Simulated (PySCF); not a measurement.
Identify the unknown among the candidates.

All candidates are C8H11 (doublet state).

- Rotational structure: rotational constants A, B, C: 4.349, 1.424, 1.102 GHz [PBE0-D3(BJ)/def2-SVP]
- Dipole: 0.74 D [PBE0-D3(BJ)/def2-SVP]
- EPR g: 2.00233 [unrestricted B3LYP/IGLO-III on C, pcH-1 on H, mean-field spin–orbit]
- EPR couplings: largest isotropic hyperfine couplings (means over sets of like nuclei): 13C +332.1, 13C +44.7, 13C +44.0, 13C +30.7, 13C +23.1 MHz [unrestricted B3LYP/IGLO-III on C, pcH-1 on H]

Electronic properties: PySCF, gas phase, density fitting. Levels stand in brackets. The structure is a single PBE0-D3(BJ)/def2-SVP conformer in the gas phase; no vibrational or solvent corrections. Couplings of like nuclei are plain means over topologically equivalent atoms, as if these changed places fast (by rotation of a methyl-like group, say); in this geometry the members of some sets differ.

Question: Which candidate is it?
A. `CC1=C[C@@H]2C[CH][C@H]1C2` [doublet state]
B. `CCC1=[C]CC=CC1` [doublet state]
C. `C[CH]C1=CCC=CC1` [doublet state]

Answer: B. It is `CCC1=[C]CC=CC1` [doublet state]. Numbering: `[CH3:1][CH2:2][C:3]1=[C:4][CH2:5][CH:6]=[CH:7][CH2:8]1`. By its constants the optimised geometry is an asymmetric top. The largest Mulliken spin population (0.99) sits on a carbon bonded to 2 C [C4]. The couplings belong to: 13C +332.1 MHz, carbon bonded to 2 C [C4]; 13C +44.7 MHz, carbon bonded to 2 C and 2 H [C8]; 13C +44.0 MHz, carbon bonded to 2 C and H [C6]; 13C +30.7 MHz, carbon bonded to 2 C and 2 H [C2]; 13C +23.1 MHz, carbon bonded to 2 C and 2 H [C5].

The others, at the same levels:
- `CC1=C[C@@H]2C[CH][C@H]1C2` [doublet state] fails: its computed isotropic g value is 2.00267 (against 2.00233), rotational constant A is 3.692 GHz (against 4.349 GHz) and smallest rotational constant is 1.868 GHz (against 1.102 GHz).
- `C[CH]C1=CCC=CC1` [doublet state] fails: its computed isotropic g value is 2.00263 (against 2.00233) and dipole moment is 0.22 D (against 0.74 D).

Each candidate is one conformer, not necessarily the lowest. Dipoles, sizes and rotational constants follow the conformer. The torsions of the flexible species, by atom-mapped SMILES:
- `[CH3:1][CH2:2][C:3]1=[C:4][CH2:5][CH:6]=[CH:7][CH2:8]1`: C1–C2–C3–C4 -3°
- `[CH3:1][CH:2][C:3]1=[CH:4][CH2:5][CH:6]=[CH:7][CH2:8]1`: C1–C2–C3–C4 179°

The conformers of `CC1=C[C@@H]2C[CH][C@H]1C2` [doublet state] aren't listed.

Timing: 6 timed runs behind this (inputs of 19 atoms) took 79 s to 3.3 min of wall time each (median 3 min), on one thread (processor not recorded).
